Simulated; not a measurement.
## Competing steps

Reactants: CH₇NOSi ([CH3][O][SiH2][NH2]) + H₂ (brackets give SMILES or just the links). Saddle points were found for several chosen steps; others may exist. Gas-phase electronic energies, without zero-point energy, by CCSD(T) at an estimated basis limit (MP2 extrapolated from triple and quadruple zeta, plus CCSD(T) − MP2 in triple zeta); the program, def2-TZVPP and QZVPP, frozen cores, on PBE0-D4/def2-TZVP structures. Extrapolation: Hartree–Fock as exp(−7.88 √X), correlation as X^−2.97. No counterpoise correction.

Q: Rank the steps by the energy of their saddle points, lowest first, and give each saddle's height above the lowest. (An estimate is asked for; the value comes from the calculation.)
A. four-centre ligand exchange, to SiNH₅ ([NH2][SiH3]) + CH₄O ([CH3][OH]) (breaks or loosens H–H, O–Si; forms H–O, H–Si)
B. four-centre ligand exchange, to CH₆OSi ([CH3][O][SiH3]) + NH₃ (breaks or loosens H–H, N–Si; forms H–N, H–Si)

A: The calculation gives: B (0.0 kJ/mol), A (11.5 kJ/mol). Heights count from the lowest.

The lowest of these saddles lies at 214.5 kJ/mol relative to the separated reactants.

Q: Does the lowest of these saddles lead to the lowest end structure (the products still in contact)? (A judgement: the text doesn't fix the answer.)

A: By the calculation: Yes. Relative to the separated reactants, the ends lie at 31.9 (CH₆OSi ([CH3][O][SiH3]) + NH₃); 74.9 (SiNH₅ ([NH2][SiH3]) + CH₄O ([CH3][OH])) kJ/mol.

The T1 diagnostic stays at or below 0.012.

For scale, one of the runs: CCSD(T)/def2-TZVPP, 261 basis functions, launched by `dft run in.yaml --threads 4 --pin off --events-out ev --progress --plain --max-ram 9574MiB`. Time: 3.4 min of wall clock on 4 CPU threads of an Intel Xeon; the host was shared. Peak host memory: 6.3 GiB.
